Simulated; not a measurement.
## Nudged elastic band run: C₂H₂ClSi

Input:

```yaml
crystal:
  periodic: [false, false, false]
  atoms:
    - { symbol: C, position_ang: [0.721126, 0.649046, -1.50327] }
    - { symbol: C, position_ang: [0.341599, 0.169674, -0.447157] }
    - { symbol: Si, position_ang: [-0.061163, -0.635497, 1.128319] }
    - { symbol: Cl, position_ang: [-1.831097, -1.694871, 0.984123] }
    - { symbol: H, position_ang: [1.043672, 1.080583, -2.434784] }
    - { symbol: H, position_ang: [-0.172036, 0.367065, 2.22647] }
magnetization:
  spin_polarized: true
  initial_magnetization: 1
basis:
  gaussian: { orbitals: def2-SVP }
hamiltonian:
  xc: pbe0
neb:
  order_check: false
  images: 5
  f_tol: 0.03
  max_iterations: 60
  optimiser: lbfgs
  climbing: true
  final_atoms:
    - { symbol: C, position_ang: [0.73105763, 0.64026062, -1.50102027] }
    - { symbol: C, position_ang: [0.19703247, 0.30597488, -0.45601977] }
    - { symbol: Si, position_ang: [-0.70891656, -0.04510989, 1.07596785] }
    - { symbol: Cl, position_ang: [-1.58891627, -1.91492693, 1.00133745] }
    - { symbol: H, position_ang: [1.21122987, 0.92284597, -2.4217788] }
    - { symbol: H, position_ang: [0.20061387, 0.02695534, 2.25521456] }
  initial_path:
    images:
      - { positions_ang: [[0.721126, 0.649046, -1.50327], [0.341599, 0.169674, -0.447157], [-0.061163, -0.635497, 1.128319], [-1.831097, -1.694871, 0.984123], [1.043672, 1.080583, -2.434784], [-0.172036, 0.367065, 2.22647]] }
      - { positions_ang: [[0.73204514, 0.6357429, -1.50006682], [0.31886907, 0.19258965, -0.45622051], [-0.19177767, -0.56080759, 1.12327018], [-1.80006829, -1.75338169, 0.97098768], [1.06646741, 1.06870383, -2.43541027], [-0.08343466, 0.35315291, 2.25114074]] }
      - { positions_ang: [[0.74296428, 0.62243979, -1.49686363], [0.29613913, 0.21550531, -0.46528402], [-0.32239234, -0.48611817, 1.11822136], [-1.76903957, -1.81189239, 0.95785235], [1.08926283, 1.05682465, -2.43603653], [0.00516667, 0.33924081, 2.27581147]] }
      - { positions_ang: [[0.75388342, 0.60913669, -1.49366045], [0.2734092, 0.23842096, -0.47434753], [-0.45300701, -0.41142876, 1.11317254], [-1.73801086, -1.87040308, 0.94471703], [1.11205824, 1.04494548, -2.4366628], [0.09376801, 0.32532872, 2.30048221]] }
      - { positions_ang: [[0.74627482, 0.61951133, -1.49611372], [0.24795029, 0.26093894, -0.46823828], [-0.53831019, -0.28932247, 1.10077098], [-1.68831266, -1.88524436, 0.9635905], [1.14511545, 1.00424564, -2.43170147], [0.12938329, 0.22587093, 2.28539299]] }
      - { positions_ang: [[0.73866623, 0.62988597, -1.498567], [0.22249138, 0.28345691, -0.46212903], [-0.62361338, -0.16721618, 1.08836942], [-1.63861447, -1.90008564, 0.98246397], [1.17817266, 0.96354581, -2.42674014], [0.16499858, 0.12641313, 2.27030377]] }
      - { positions_ang: [[0.73105763, 0.64026062, -1.50102027], [0.19703247, 0.30597488, -0.45601977], [-0.70891656, -0.04510989, 1.07596785], [-1.58891627, -1.91492693, 1.00133745], [1.21122987, 0.92284597, -2.4217788], [0.20061387, 0.02695534, 2.25521456]] }
```

Run as:

```bash
$ dft run input.yaml --threads 1 --pin off --max-ram 2048MiB --backend cpu --events-out ev --progress --plain --runs-dir out
```

Output, in part (warnings, iteration lines, the closing report on the highest movable image, with atoms numbered from 0):

```
NEB end point (image 0): max|allowed force component| = 8.810e-3 eV/Å (the criterion of neb.relax_end_points is 1.000e-2)
NEB end point (image 6): max|allowed force component| = 9.642e-3 eV/Å (the criterion of neb.relax_end_points is 1.000e-2)
NEB iter   1: max|band force component| = 4.667e0 eV/Å  barrier→ = 0.8124 eV  barrier← = 0.8124 eV  Δτ_max = 0.0799 Å  (247 SCF iters)
NEB iter   2: max|band force component| = 9.014e0 eV/Å  barrier→ = 1.0643 eV  barrier← = 1.0643 eV  Δτ_max = 0.0437 Å  (217 SCF iters)
NEB iter   3: max|band force component| = 2.367e0 eV/Å  barrier→ = 0.5533 eV  barrier← = 0.5533 eV  Δτ_max = 0.0151 Å  (201 SCF iters)
NEB iter   4: max|band force component| = 7.719e-1 eV/Å  barrier→ = 0.5023 eV  barrier← = 0.5023 eV  Δτ_max = 0.0188 Å  (186 SCF iters)
NEB iter   5: max|band force component| = 7.701e-1 eV/Å  barrier→ = 0.4812 eV  barrier← = 0.4812 eV  Δτ_max = 0.0218 Å  (191 SCF iters)
NEB iter   6: max|band force component| = 8.178e-1 eV/Å  barrier→ = 0.4622 eV  barrier← = 0.4622 eV  Δτ_max = 0.0136 Å  (196 SCF iters)
NEB iter   7: max|band force component| = 1.297e0 eV/Å  barrier→ = 0.4634 eV  barrier← = 0.4634 eV  Δτ_max = 0.0218 Å  (206 SCF iters)
NEB iter   8: max|band force component| = 3.432e0 eV/Å  barrier→ = 0.5016 eV  barrier← = 0.5016 eV  Δτ_max = 0.0148 Å  (204 SCF iters)
NEB iter   9: max|band force component| = 3.150e-1 eV/Å  barrier→ = 0.4491 eV  barrier← = 0.4491 eV  CI = image 3  Δτ_max = 0.0059 Å  (202 SCF iters)
NEB iter  10: max|band force component| = 4.409e-1 eV/Å  barrier→ = 0.4448 eV  barrier← = 0.4448 eV  CI = image 3  Δτ_max = 0.0073 Å  (171 SCF iters)
NEB iter  11: max|band force component| = 9.618e-1 eV/Å  barrier→ = 0.4426 eV  barrier← = 0.4426 eV  CI = image 3  Δτ_max = 0.0160 Å  (189 SCF iters)
NEB iter  12: max|band force component| = 2.507e0 eV/Å  barrier→ = 0.4487 eV  barrier← = 0.4487 eV  CI = image 3  Δτ_max = 0.0108 Å  (206 SCF iters)
NEB iter  13: max|band force component| = 2.510e-1 eV/Å  barrier→ = 0.4379 eV  barrier← = 0.4378 eV  CI = image 3  Δτ_max = 0.0017 Å  (192 SCF iters)
NEB iter  14: max|band force component| = 2.291e-1 eV/Å  barrier→ = 0.4366 eV  barrier← = 0.4366 eV  CI = image 3  Δτ_max = 0.0628 Å  (143 SCF iters)
NEB iter  15: max|band force component| = 9.696e-1 eV/Å  barrier→ = 0.4100 eV  barrier← = 0.4100 eV  CI = image 3  Δτ_max = 0.0162 Å  (192 SCF iters)
NEB iter  16: max|band force component| = 2.330e0 eV/Å  barrier→ = 0.4197 eV  barrier← = 0.4197 eV  CI = image 3  Δτ_max = 0.0110 Å  (200 SCF iters)
NEB iter  17: max|band force component| = 1.451e-1 eV/Å  barrier→ = 0.4070 eV  barrier← = 0.4070 eV  CI = image 3  Δτ_max = 0.0008 Å  (194 SCF iters)
NEB iter  18: max|band force component| = 1.419e-1 eV/Å  barrier→ = 0.4067 eV  barrier← = 0.4067 eV  CI = image 3  Δτ_max = 0.0300 Å  (134 SCF iters)
NEB iter  19: max|band force component| = 4.911e-1 eV/Å  barrier→ = 0.4029 eV  barrier← = 0.4029 eV  CI = image 3  Δτ_max = 0.0083 Å  (191 SCF iters)
NEB iter  20: max|band force component| = 1.264e0 eV/Å  barrier→ = 0.4030 eV  barrier← = 0.4029 eV  CI = image 3  Δτ_max = 0.0050 Å  (175 SCF iters)
NEB iter  21: max|band force component| = 1.627e-1 eV/Å  barrier→ = 0.4022 eV  barrier← = 0.4022 eV  CI = image 3  Δτ_max = 0.0007 Å  (170 SCF iters)
NEB iter  22: max|band force component| = 9.959e-2 eV/Å  barrier→ = 0.4021 eV  barrier← = 0.4021 eV  CI = image 3  Δτ_max = 0.0045 Å  (138 SCF iters)
NEB iter  23: max|band force component| = 6.977e-2 eV/Å  barrier→ = 0.4015 eV  barrier← = 0.4015 eV  CI = image 3  Δτ_max = 0.0029 Å  (159 SCF iters)
NEB iter  24: max|band force component| = 1.083e-1 eV/Å  barrier→ = 0.4012 eV  barrier← = 0.4012 eV  CI = image 3  Δτ_max = 0.0019 Å  (149 SCF iters)
NEB iter  25: max|band force component| = 2.784e-1 eV/Å  barrier→ = 0.4012 eV  barrier← = 0.4012 eV  CI = image 3  Δτ_max = 0.0047 Å  (160 SCF iters)
NEB iter  26: max|band force component| = 6.416e-1 eV/Å  barrier→ = 0.4016 eV  barrier← = 0.4016 eV  CI = image 3  Δτ_max = 0.0031 Å  (170 SCF iters)
NEB iter  27: max|band force component| = 3.711e-2 eV/Å  barrier→ = 0.4010 eV  barrier← = 0.4010 eV  CI = image 3  Δτ_max = 0.0002 Å  (165 SCF iters)
NEB iter  28: max|band force component| = 3.643e-2 eV/Å  barrier→ = 0.4010 eV  barrier← = 0.4010 eV  CI = image 3  Δτ_max = 0.0058 Å  (128 SCF iters)
NEB iter  29: max|band force component| = 1.477e-1 eV/Å  barrier→ = 0.4006 eV  barrier← = 0.4006 eV  CI = image 3  Δτ_max = 0.0025 Å  (160 SCF iters)
NEB iter  30: max|band force component| = 3.327e-1 eV/Å  barrier→ = 0.4006 eV  barrier← = 0.4006 eV  CI = image 3  Δτ_max = 0.0015 Å  (159 SCF iters)
NEB iter  31: max|band force component| = 3.501e-2 eV/Å  barrier→ = 0.4005 eV  barrier← = 0.4005 eV  CI = image 3  Δτ_max = 0.0002 Å  (152 SCF iters)
NEB iter  32: max|band force component| = 2.679e-2 eV/Å  barrier→ = 0.4005 eV  barrier← = 0.4005 eV  CI = image 3  Δτ_max = 0.0000 Å  (314 SCF iters)
Total energy: -22486.49950411 eV, -826.3636148793 hartree
Atom 0 at     0.743678     0.656142    -1.542994 Å, force    -0.003727     0.005486     0.000854 eV/Å
Atom 1 at     0.281562     0.234514    -0.488850 Å, force    -0.000010     0.020967    -0.007263 eV/Å
Atom 2 at    -0.376546    -0.337884     1.048423 Å, force    -0.005806    -0.007582    -0.000973 eV/Å
Atom 3 at    -1.741848    -1.865769     1.045252 Å, force     0.009142     0.007111     0.015787 eV/Å
Atom 4 at     1.143485     1.034129    -2.466729 Å, force     0.012255    -0.007018    -0.017793 eV/Å
Atom 5 at    -0.008231     0.214868     2.358598 Å, force    -0.011854    -0.018965     0.009389 eV/Å
Dipole moment:     0.170897     0.193274    -0.045931 e Å
```

The forces met the threshold. Another band between the same ends (5 images) ends at a top of the same energy, where a vibrational analysis finds 1 clearly imaginary mode.

Final band (atoms are numbered from 1 in the order of the input):

| image | path coordinate (Å) | energy (eV) | height of Si3 over the plane of its neighbours (Å) |
| --- | --- | --- | --- |
| 0 | 0.00 | 0.00 | 0.56 |
| 1 | 0.22 | 0.03 | 0.47 |
| 2 | 0.43 | 0.23 | 0.25 |
| 3 | 0.65 | 0.40 | 0.00 |
| 4 | 0.87 | 0.22 | -0.26 |
| 5 | 1.10 | 0.03 | -0.48 |
| 6 | 1.32 | 0.00 | -0.56 |

The run took 8.4 min on 1 thread of Intel(R) Xeon(R) Processor @ 2.70GHz, on a shared host, peak memory 0.2 GiB.
